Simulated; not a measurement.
Ru₃C₁₂O₁₂⁺, that is Ru3(CO)12 D3h with one electron fewer. Total charge 1; doublet. Geometry PBE-D4/def2-SVP, that of the neutral singlet; atoms count from 1.

Cartesian coordinates in Å:
```
Ru 1.337 0.991 -0.014
C 2.103 -0.136 -1.396
O 2.684 -0.710 -2.216
C 1.639 2.541 -1.072
O 1.847 3.488 -1.706
C 2.922 0.841 1.025
O 3.897 0.770 1.646
C 0.501 2.067 1.369
O 0.133 2.799 2.187
Ru -0.050 -1.315 1.018
C 1.275 -1.899 2.250
O 2.067 -2.275 3.007
C -1.446 -2.588 1.225
O -2.284 -3.376 1.369
C 0.752 -2.383 -0.391
O 1.222 -3.141 -1.129
C -0.849 -0.180 2.375
O -1.327 0.368 3.275
Ru -1.286 0.324 -1.005
C -1.476 1.748 -2.250
O -1.615 2.607 -3.015
C -2.054 1.417 0.404
O -2.631 2.096 1.143
C -2.914 -0.642 -1.177
O -3.914 -1.214 -1.300
C -0.452 -0.786 -2.361
O -0.081 -1.413 -3.261
```

In the def2 sets Ru takes a core potential; there is no spin–orbit coupling. Single mean-field runs in def2-TZVP are fitted with def2-universal-jkfit.

**Question.** Estimate the Mulliken populations from the PBE0/def2-TZVP orbitals of the program.

**Answer.** 
| atom | charge (e) | spin (α − β) | d electrons |
| --- | --- | --- | --- |
| Ru1 | 0.41 | -0.07 | 6.59 |
| C2 | -0.03 | 0.00 | – |
| O3 | -0.03 | -0.01 | – |
| C4 | 0.03 | -0.01 | – |
| O5 | -0.05 | 0.00 | – |
| C6 | 0.03 | -0.01 | – |
| O7 | -0.05 | 0.00 | – |
| C8 | -0.03 | 0.00 | – |
| O9 | -0.03 | -0.01 | – |
| Ru10 | 0.38 | 0.46 | 6.60 |
| C11 | 0.04 | 0.04 | – |
| O12 | -0.03 | 0.00 | – |
| C13 | 0.05 | 0.00 | – |
| O14 | -0.03 | 0.03 | – |
| C15 | -0.01 | -0.01 | – |
| O16 | -0.02 | 0.02 | – |
| C17 | -0.01 | -0.01 | – |
| O18 | -0.02 | 0.02 | – |
| Ru19 | 0.38 | 0.46 | 6.60 |
| C20 | 0.04 | 0.04 | – |
| O21 | -0.03 | 0.00 | – |
| C22 | -0.01 | -0.01 | – |
| O23 | -0.02 | 0.02 | – |
| C24 | 0.05 | 0.00 | – |
| O25 | -0.03 | 0.03 | – |
| C26 | -0.01 | -0.01 | – |
| O27 | -0.02 | 0.02 | – |
Mulliken values and Mayer orders depend strongly on the basis.

**Question.** Where does the spin sit?

**Answer.** Summed by element: Ru 0.86, C 0.02, O 0.13, of 1 unpaired in all. Largest on single atoms: Ru19 0.46, Ru10 0.46, Ru1 -0.07.

**Question.** And the Mayer bond orders between bonded heavy atoms (over 0.3)?

**Answer.** Ru1–C2 0.89 (1.94 Å); Ru1–C4 1.01 (1.90 Å); Ru1–C6 1.01 (1.90 Å); Ru1–C8 0.89 (1.94 Å); Ru1–Ru10 0.48 (2.88 Å); Ru1–Ru19 0.48 (2.88 Å); Ru10–C11 1.05 (1.90 Å); Ru10–C13 1.02 (1.90 Å); Ru10–C15 0.89 (1.94 Å); Ru10–C17 0.89 (1.94 Å); Ru10–Ru19 0.31 (2.88 Å); Ru19–C20 1.05 (1.90 Å); Ru19–C22 0.89 (1.94 Å); Ru19–C24 1.02 (1.90 Å); Ru19–C26 0.89 (1.94 Å); C2–O3 2.31 (1.16 Å); C4–O5 2.30 (1.16 Å); C6–O7 2.30 (1.16 Å); C8–O9 2.31 (1.16 Å); C11–O12 2.32 (1.16 Å); C13–O14 2.32 (1.16 Å); C15–O16 2.33 (1.16 Å); C17–O18 2.33 (1.16 Å); C20–O21 2.32 (1.16 Å); C22–O23 2.33 (1.16 Å); C24–O25 2.32 (1.16 Å); C26–O27 2.33 (1.16 Å).
